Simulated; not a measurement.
`CCC(CC(F)(F)C(C)(F)F)S(C)(=O)=O`. The state is a singlet with charge 0. Geometry r2SCAN-D4/def2-SVP.

| atom | x (Å) | y (Å) | z (Å) |
| --- | --- | --- | --- |
| C1 | -1.616 | 2.320 | -1.383 |
| C2 | -0.259 | 1.740 | -1.769 |
| C3 | 0.134 | 0.525 | -0.917 |
| C4 | 0.487 | 0.940 | 0.510 |
| C5 | 0.437 | -0.082 | 1.624 |
| F6 | 0.583 | 0.587 | 2.807 |
| F7 | 1.475 | -0.968 | 1.554 |
| C8 | -0.856 | -0.918 | 1.738 |
| C9 | -1.020 | -1.651 | 3.037 |
| F10 | -1.909 | -0.075 | 1.523 |
| F11 | -0.856 | -1.816 | 0.698 |
| S12 | 1.580 | -0.285 | -1.757 |
| C13 | 1.473 | -2.035 | -1.378 |
| O14 | 2.807 | 0.252 | -1.147 |
| O15 | 1.359 | -0.174 | -3.208 |
| H16 | -2.411 | 1.562 | -1.473 |
| H17 | -1.640 | 2.704 | -0.351 |
| H18 | -1.875 | 3.158 | -2.047 |
| H19 | 0.534 | 2.506 | -1.684 |
| H20 | -0.273 | 1.426 | -2.823 |
| H21 | -0.677 | -0.220 | -0.954 |
| H22 | 1.504 | 1.365 | 0.522 |
| H23 | -0.211 | 1.731 | 0.822 |
| H24 | -1.927 | -2.268 | 2.975 |
| H25 | -1.111 | -0.934 | 3.862 |
| H26 | -0.147 | -2.295 | 3.207 |
| H27 | 1.554 | -2.196 | -0.298 |
| H28 | 0.531 | -2.427 | -1.783 |
| H29 | 2.331 | -2.471 | -1.909 |

B3LYP takes the VWN-RPA correlation.

Problem. Estimate the orbital energies around the gap (eV) with HF/6-31G, PBE-D4/def2-SVP, r2SCAN-D4/def2-SVP, B3LYP-D4/6-31G, PBE0-D4/def2-SVP.

Solution. 
| orbital | HF/6-31G | PBE-D4/def2-SVP | r2SCAN-D4/def2-SVP | B3LYP-D4/6-31G | PBE0-D4/def2-SVP |
| --- | --- | --- | --- | --- | --- |
| HOMO−5 | -13.73 | -8.20 | -8.60 | -9.62 | -9.74 |
| HOMO−4 | -13.60 | -7.77 | -8.24 | -9.44 | -9.54 |
| HOMO−3 | -12.86 | -7.35 | -7.78 | -8.26 | -8.99 |
| HOMO−2 | -12.28 | -6.97 | -7.43 | -8.10 | -8.71 |
| HOMO−1 | -12.26 | -6.62 | -7.06 | -7.83 | -8.29 |
| HOMO | -11.34 | -6.46 | -6.84 | -7.58 | -7.96 |
| LUMO | 5.25 | 0.50 | 0.79 | 0.89 | 1.48 |
| LUMO+1 | 5.40 | 0.56 | 0.81 | 1.17 | 1.57 |
| LUMO+2 | 5.60 | 0.68 | 1.03 | 1.48 | 1.68 |
| LUMO+3 | 6.02 | 0.99 | 1.48 | 1.98 | 1.94 |
| LUMO+4 | 6.17 | 1.11 | 1.56 | 1.99 | 2.02 |
| LUMO+5 | 6.43 | 1.38 | 1.92 | 2.21 | 2.35 |

Cost: 5 timed runs behind this (inputs of 29 atoms) took 3.6 to 18 s of wall time each (median 9 s), on 4 threads of Arm Neoverse V2. For example: B3LYP-D4/6-31G single point, 7.5 s; PBE-D4/def2-SVP single point, 9 s; PBE0-D4/def2-SVP single point, 17 s; r2SCAN-D4/def2-SVP single point, 18 s. Launch command: `dft run in.yaml --threads 4 --pin off --events-out ev --progress --plain --max-ram 6963MiB`. The times give a sense of scale, and aren't a controlled comparison. The hosts were shared, and the program was a development build.
